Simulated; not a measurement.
Task: These are the eigenvalues of the occupied orbitals of an atom or ion with whole-number occupations (eV). Calculated with a radial shooting solver on a logarithmic mesh with Libxc functionals: scalar-relativistic Kohn-Sham, MS2 meta-GGA, spin-unpolarised, spherical densities, finite nucleus; meta-GGA in the generalised Kohn-Sham scheme; Fermi nuclear charge, rms radius of each element as measured or else 0.836 A^(1/3) + 0.57 fm.

1s: -222804.6
2s: -46675.54
2p: -33559.62
3s: -12694.14
3p: -9220.897
3d: -7348.751
4s: -3746.224
4p: -2625.658
4d: -1914.111
4f: -1285.178
5s: -1038.758
5p: -662.0833
5d: -397.2758
6s: -225.7893
5f: -159.5373
6p: -116.5688
6d: -40.6312
7s: -31.9373
7p: -10.6408
7d: -0.6359

Which element is it, and in what charge state? The configuration may be excited.

Result: Z = 118, oganesson, charge 0: Og in [Rn] 5f14 6d10 7s2 7p5 7d1. The list shows which subshells hold electrons but not how many an open one holds; the 1s level, -8187.9 hartree, gives Z - s = 128.0 by -(Z - s)^2/2, which with screening and relativity narrows Z to a few neighbours, and the depths of the outer levels then fix element, charge and occupations together.

The calculation behind this needed 0.17 s of wall time on one thread (processor not recorded).
